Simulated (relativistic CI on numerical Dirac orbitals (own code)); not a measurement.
# What each ingredient does to the levels of Np⁹⁰⁺

Base calculation: Dirac-Coulomb-Breit CI, orbitals from a KLI potential per configuration, a model potential for QED, unscaled Slater integrals.

Configuration list (outside the closed core 1s2): 2s, 2p, 3s, 3p, 3d, 4s, 4p, 4d, 4f, 5s, 5p, 5d, 5f, 5g. Levels of other configurations are missing.

Variants: (1) Breit term removed; (2) one mean potential for all configurations. Shifts of the energy above 2s 2S_1/2, in eV, for the lowest level and the first level of each name with at least 55 % of one term (blank where a level changes its place among those of its configuration and J or its character, or is not in the variant):

| Level | Base | Δ(1) | Δ(2) |
| --- | --- | --- | --- |
| 2s 2S_1/2 | 0.0 | 0.0 | 0.0 |
| 2p 2P°_1/2 | 290.5 | -38.5 | +0.7 |
| 2p 2P°_3/2 | 4700.7 | +10.1 | +0.4 |
| 3s 2S_1/2 | 19307.4 | +25.9 | -0.4 |
| 3p 2P°_1/2 | 19382.3 | +16.6 | -0.3 |
| 3p 2P°_3/2 | 20701.1 | +28.1 | -0.3 |
| 3d 2D_3/2 | 20711.8 | +35.0 | -0.5 |
| 3d 2D_5/2 | 21044.5 | +35.4 | -0.5 |
| 4s 2S_1/2 | 25836.6 | +31.7 | -0.5 |
| 4p 2P°_1/2 | 25866.1 | +28.1 | -0.4 |
| 4p 2P°_3/2 | 26415.8 | +32.5 | -0.4 |
| 4d 2D_3/2 | 26420.6 | +35.3 | -0.6 |
| 4f 2F°_5/2 | 26562.1 | +35.6 | -0.6 |
| 4d 2D_5/2 | 26562.3 | +35.5 | -0.5 |

At this charge energies of transitions that change n are usually good to better than 1 %, and those within a shell (Δn = 0) to a few per cent.

Ionisation energy from one configuration of each of the two ions, the ground ones as tabulated or assumed: base 33720.1 eV; Breit term removed 33755.7 eV. The NIST ASD value (theoretical) is 33722.2 ± 0.7 eV.

Run times: 3 timed runs behind this took 0.13 to 0.42 s of wall time each, on one thread (processor not recorded).
